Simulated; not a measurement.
The same path of H + H2 (3 atoms, charge 0, multiplicity 2) was run twice with different band settings. Lost on the way: H1–H2. Made: H1–H3.

These are results of UKS PBE0-D4/def2-SVP, not measurements.

Relaxed end points:

```xyz
3
Properties=species:S:1:pos:R:3
H 0.732 -0.071 0.051
H 1.487 -0.146 0.105
H -2.219 0.216 -0.156
```

```xyz
3
Properties=species:S:1:pos:R:3
H -0.732 0.073 -0.052
H 2.219 -0.218 0.157
H -1.487 0.145 -0.105
```

Common settings: movable images 9; climbing image yes; spring 5.0 eV/Å²; start path through a guess of the saddle point; force threshold 0.03 eV/Å; iteration limit 60; end points relaxed.

| run | optimiser |
| --- | --- |
| 1 | quadratic models (default) |
| 2 | lbfgs |

What does each run give, and how far can it be trusted?

Run 1: converged after 6 iterations, highest image 0.201 eV above the first end. A vibrational analysis at the climbing image gives one clearly imaginary mode, 664i cm⁻¹: a first-order saddle point.
Run 2: converged after 11 iterations, highest image 0.201 eV above the first end. Another band between the same ends (9 images) ends at a top of the same energy, where a vibrational analysis finds 1 clearly imaginary mode.

Wall time of the runs: PBE0-D4/def2-SVP relaxation (2 runs, 3 atoms), 2.1 to 2.2 s each; PBE0-D4/def2-SVP vibrational analysis, 2.4 s; PBE0-D4/def2-SVP path search (2 runs, 3 atoms), 13 to 20 s each. They ran on one thread of AMD EPYC (Zen 3). The times give a sense of scale, and aren't a controlled comparison. The hosts were shared with other jobs. The program was a development build.
